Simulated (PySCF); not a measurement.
Unrelated species, one level of theory. Theory: TDDFT CAM-B3LYP/def2-SVPD, vertical, gas phase, core orbitals frozen in the response (PySCF). Geometries: GFN2-xTB; one conformer of each isolated species. Triplets are in the Tamm–Dancoff approximation.

Question: Rank by computed lowest singlet excitation energy, lowest first.
A. `CO[C@@H]1OCO[C@@H]1F`
B. `C#C[Si@@H]1[C@H](Cl)[C@@H]1F`
C. `CO[C@@H]1CO[C@H](F)O1`
D. `FCOC1OCCO1`
E. `C#C[Si@@](Cl)(C#CC)N=C`

Answer: E (3.99 eV), B (5.25 eV), D (7.77 eV), A (7.91 eV), C (8.03 eV).

```tsv
SMILES	S1 (eV)	f (S1)	LUMO (eV)	gap (eV)	α (au)	first f ≥ 0.01 (nm)	S1 mainly
C#C[Si@@](Cl)(C#CC)N=C	3.99	0.000	-0.15	8.46	113.5	198	H→L (81%)
C#C[Si@@H]1[C@H](Cl)[C@@H]1F	5.25	0.033	0.01	8.37	85.5	236	H→L+1 (52%)
FCOC1OCCO1	7.77	0.001	1.18	10.81	59.1	141	H→L (83%)
CO[C@@H]1OCO[C@@H]1F	7.91	0.006	1.18	10.94	59.5	153	H→L (81%)
CO[C@@H]1CO[C@H](F)O1	8.03	0.026	1.21	11.06	59.3	154	H→L (78%)
```

H and L stand for HOMO and LUMO.

Mean S1 by what the SMILES shows (count): single bonds only 7.90 eV (3); a double or triple bond but no aromatic ring 4.62 eV (2).

- `C#C[Si@@](Cl)(C#CC)N=C`: Löwdin shares by element: HOMO nitrogen 53%, carbon 22% or more, hydrogen 6% or more (atoms not listed hold the other 20%); LUMO carbon 31% or more, nitrogen 23%, silicon 10%, chlorine 7% (atoms not listed hold the other 29%).
- `C#C[Si@@H]1[C@H](Cl)[C@@H]1F`: Löwdin shares by element: HOMO carbon 34% or more, silicon 20%, chlorine 19% (atoms not listed hold the other 27%); LUMO carbon 45% or more, silicon 26% (atoms not listed hold the other 28%).
- `FCOC1OCCO1`: Löwdin shares by element: HOMO oxygen 69%, carbon 7% or more (atoms not listed hold the other 24%); LUMO carbon 40% or more, hydrogen 8% or more (atoms not listed hold the other 52%).
- `CO[C@@H]1OCO[C@@H]1F`: Löwdin shares by element: HOMO oxygen 66% or more, carbon 13% or more (atoms not listed hold the other 21%); LUMO carbon 35% or more, hydrogen 10% or more (atoms not listed hold the other 55%).
- `CO[C@@H]1CO[C@H](F)O1`: Löwdin shares by element: HOMO oxygen 56% or more, carbon 17% or more, hydrogen 5% or more (atoms not listed hold the other 22%); LUMO carbon 35% or more, hydrogen 12% or more (atoms not listed hold the other 54%).

Without π bonds the low states are Rydberg-like; a valence basis with one diffuse set may place them up to an eV too high.

Timing: 5 timed runs behind this (TDDFT CAM-B3LYP/def2-SVPD; inputs of 11 to 15 atoms) took 61 s to 2.1 min of wall time each (median 1.8 min), on one thread of Arm Neoverse N1. The hosts were shared with other jobs.
